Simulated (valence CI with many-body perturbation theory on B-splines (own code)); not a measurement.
## Og LXX: E2, M1 decay

Method: relativistic CI+MBPT: three valence electrons over a frozen Dirac-Fock core [Kr] 4d10, a basis of 8 s, 8 p, 9 d, 9 f, 6 g, 3 h, 2 i functions for each j, with the one-electron correlation potential Σ1, the two-electron term Σ2, the three-electron term Σ3, Breit, model QED; selected CI, second order for the rest, scaled by the run's own slope (own B-spline code, finite nucleus).

The last digits are not significant, and no measured levels were compared; by estimate large intervals hold to a few tenths of a per cent, small ones and those within an open d or f shell to about a per cent. Core correlation moves these levels by up to 14000 cm⁻¹, and in measured spectra 5 to 20 % of such shifts remained as error; rates that hang on mixing are uncertain with them. Only levels of the ground parity were solved; by the run's estimate the other parity begins above the list, which can be wrong where configurations are misplaced. The start configuration was taken from a lighter ion of the sequence.

Lines 51 to 100 of 120 in falling wavelength, among levels below 217.01 eV, chosen from the decays that carry over 1 % of a level's rate. Wavelengths and rates use the calculated energies. Electric multipoles are in the length gauge, E1 and E2 with the static RPA response of the core. S is in atomic units (e²a₀⁴ for E2 and M2, e²a₀⁶ for E3), for M1 in squared Bohr magnetons. Weak lines are less certain than strong ones. Lines between different terms over intervals too small for the method are left out, as are lines whose strength nearly cancels. The highest levels of a list are the least certain.

Levels are named by their leading jj configuration (3d3/2^4 stands for four electrons in 3d with j = 3/2), which in mixed levels can hold well under half, so a name can repeat and another be missing. Letters in brackets count levels of one name in rising energy.

```tsv
λ vac (Å)	Upper	Lower	Type	A (s⁻¹)	S (a.u.)
211.9	(4f5/2 4f7/2^2) J=7/2 [a]	(4f5/2^2 4f7/2) J=7/2 [a]	M1	6.92e+05	1.95e+00
211.9	(4f5/2 4f7/2^2) J=15/2	(4f5/2^2 4f7/2) J=13/2	M1	9.60e+05	5.42e+00
211.4	(4f5/2 4f7/2^2) J=11/2 [a]	(4f5/2^2 4f7/2) J=13/2	M1	1.21e+05	5.08e-01
210.5	(4f5/2 4f7/2^2) J=7/2 [a]	(4f5/2^2 4f7/2) J=5/2 [a]	M1	2.06e+06	5.71e+00
208.7	(4f5/2 4f7/2^2) J=7/2 [b]	(4f5/2^2 4f7/2) J=9/2 [b]	M1	3.52e+04	9.49e-02
207.5	(4f7/2^3) J=11/2	(4f5/2 4f7/2^2) J=9/2 [b]	M1	1.41e+06	5.60e+00
206.4	(4f5/2 4f7/2^2) J=3/2 [a]	(4f5/2^2 4f7/2) J=3/2 [a]	M1	2.47e+06	3.22e+00
204.8	(4f5/2 4f7/2^2) J=3/2 [a]	(4f5/2^2 4f7/2) J=5/2 [a]	M1	3.47e+05	4.42e-01
204.2	(4f5/2 4f7/2^2) J=13/2 [a]	(4f5/2^2 4f7/2) J=11/2 [a]	M1	3.63e+06	1.60e+01
204.2	(4f7/2^3) J=3/2	(4f5/2 4f7/2^2) J=5/2 [a]	M1	1.36e+06	1.72e+00
203.4	(4f7/2^3) J=9/2	(4f5/2 4f7/2^2) J=7/2 [a]	M1	1.71e+06	5.33e+00
202.5	(4f5/2 4f7/2^2) J=3/2 [b]	(4f5/2^2 4f7/2) J=3/2 [b]	M1	7.55e+05	9.30e-01
202.3	(4f5/2 4f7/2^2) J=3/2 [b]	(4f5/2^2 4f7/2) J=1/2	M1	1.60e+06	1.96e+00
202.0	(4f5/2 4f7/2^2) J=3/2 [b]	(4f5/2^2 4f7/2) J=5/2 [b]	M1	4.75e+05	5.80e-01
201.8	(4f5/2 4f7/2^2) J=9/2 [a]	(4f5/2^2 4f7/2) J=9/2 [a]	M1	2.18e+06	6.63e+00
201.5	(4f7/2^3) J=9/2	(4f5/2 4f7/2^2) J=11/2 [a]	M1	4.67e+05	1.42e+00
199.3	(4f5/2^2 4f7/2) J=9/2 [a]	(4f5/2^3) J=9/2	M1	1.48e+06	4.35e+00
197.9	(4f5/2 4f7/2^2) J=13/2 [b]	(4f5/2^2 4f7/2) J=15/2	M1	1.42e+05	5.70e-01
196.8	(4f5/2 4f7/2^2) J=5/2 [b]	(4f5/2^2 4f7/2) J=3/2 [b]	M1	7.13e+05	1.21e+00
196.8	(4f5/2 4f7/2^2) J=11/2 [a]	(4f5/2^2 4f7/2) J=9/2 [a]	M1	1.19e+06	4.05e+00
196.5	(4f7/2^3) J=9/2	(4f5/2 4f7/2^2) J=9/2 [a]	M1	1.65e+06	4.64e+00
196.3	(4f5/2 4f7/2^2) J=5/2 [b]	(4f5/2^2 4f7/2) J=5/2 [b]	M1	1.57e+06	2.64e+00
195.5	(4f5/2 4f7/2^2) J=9/2 [b]	(4f5/2^2 4f7/2) J=7/2 [a]	M1	2.65e+05	7.33e-01
195.4	(4f5/2 4f7/2^2) J=5/2 [a]	(4f5/2^2 4f7/2) J=3/2 [a]	M1	6.37e+05	1.06e+00
195.1	(4f5/2 4f7/2^2) J=5/2 [a]	(4f5/2^2 4f7/2) J=7/2 [a]	M1	5.22e+05	8.63e-01
195.1	(4f5/2 4f7/2^2) J=7/2 [a]	(4f5/2^2 4f7/2) J=9/2 [a]	M1	6.08e+04	1.34e-01
194.9	(4f7/2^3) J=15/2	(4f5/2 4f7/2^2) J=13/2 [a]	M1	2.79e+06	1.23e+01
194.4	(4f5/2 4f7/2^2) J=17/2	(4f5/2^2 4f7/2) J=15/2	M1	9.63e+05	4.72e+00
193.9	(4f5/2 4f7/2^2) J=5/2 [a]	(4f5/2^2 4f7/2) J=5/2 [a]	M1	2.26e+05	3.66e-01
193.4	(4f7/2^3) J=3/2	(4f5/2 4f7/2^2) J=3/2 [a]	M1	2.18e+06	2.34e+00
193.4	(4f5/2 4f7/2^2) J=9/2 [c]	(4f5/2^2 4f7/2) J=9/2 [b]	M1	4.44e+05	1.19e+00
193.0	(4f5/2^2 4f7/2) J=5/2 [b]	(4f5/2^3) J=3/2	M1	6.28e+05	1.00e+00
192.7	(4f5/2^2 4f7/2) J=1/2	(4f5/2^3) J=3/2	M1	1.13e+06	6.01e-01
192.5	(4f5/2^2 4f7/2) J=3/2 [b]	(4f5/2^3) J=3/2	M1	1.51e+04	1.60e-02
191.8	(4f5/2 4f7/2^2) J=5/2 [c]	(4f5/2^2 4f7/2) J=7/2 [c]	M1	1.28e+06	2.00e+00
191.2	(4f5/2 4f7/2^2) J=7/2 [b]	(4f5/2^2 4f7/2) J=5/2 [b]	M1	1.61e+06	3.33e+00
190.1	(4f7/2^3) J=11/2	(4f5/2 4f7/2^2) J=11/2 [a]	M1	6.61e+05	2.02e+00
188.6	(4f5/2 4f7/2^2) J=5/2 [b]	(4f5/2^2 4f7/2) J=7/2 [b]	M1	6.35e+05	9.47e-01
187.1	(4f5/2 4f7/2^2) J=1/2	(4f5/2^2 4f7/2) J=3/2 [a]	M1	1.15e+05	5.60e-02
186.3	(4f5/2^2 4f7/2) J=13/2	(4f5/2^3) J=9/2	E2	2.06e+02	5.79e-04
185.6	(4f7/2^3) J=11/2	(4f5/2 4f7/2^2) J=9/2 [a]	M1	7.42e+05	2.11e+00
185.5	(4f5/2 4f7/2^2) J=9/2 [a]	(4f5/2^2 4f7/2) J=11/2 [a]	M1	3.14e+05	7.43e-01
184.6	(4f5/2 4f7/2^2) J=11/2 [b]	(4f5/2^2 4f7/2) J=13/2	M1	1.54e+05	4.29e-01
184.4	(4f5/2^2 4f7/2) J=7/2 [a]	(4f5/2^3) J=9/2	M1	3.64e+05	6.76e-01
183.9	(4f5/2 4f7/2^2) J=7/2 [b]	(4f5/2^2 4f7/2) J=7/2 [b]	M1	2.32e+05	4.28e-01
183.8	(4f5/2 4f7/2^2) J=13/2 [b]	(4f5/2^2 4f7/2) J=13/2	M1	4.42e+05	1.42e+00
181.3	(4f5/2 4f7/2^2) J=11/2 [a]	(4f5/2^2 4f7/2) J=11/2 [a]	M1	4.11e+05	1.09e+00
180.6	(4f5/2 4f7/2^2) J=7/2 [c]	(4f5/2^2 4f7/2) J=9/2 [b]	M1	8.27e+05	1.44e+00
179.2	(4f5/2 4f7/2^2) J=9/2 [c]	(4f5/2^2 4f7/2) J=11/2 [b]	M1	5.36e+05	1.14e+00
177.2	(4f5/2 4f7/2^2) J=3/2 [b]	(4f5/2^2 4f7/2) J=5/2 [a]	M1	5.10e+05	4.20e-01
```

The calculation behind this took 90 s on one thread of Intel Xeon at 2.3 GHz. The host was shared, so the time is rough.
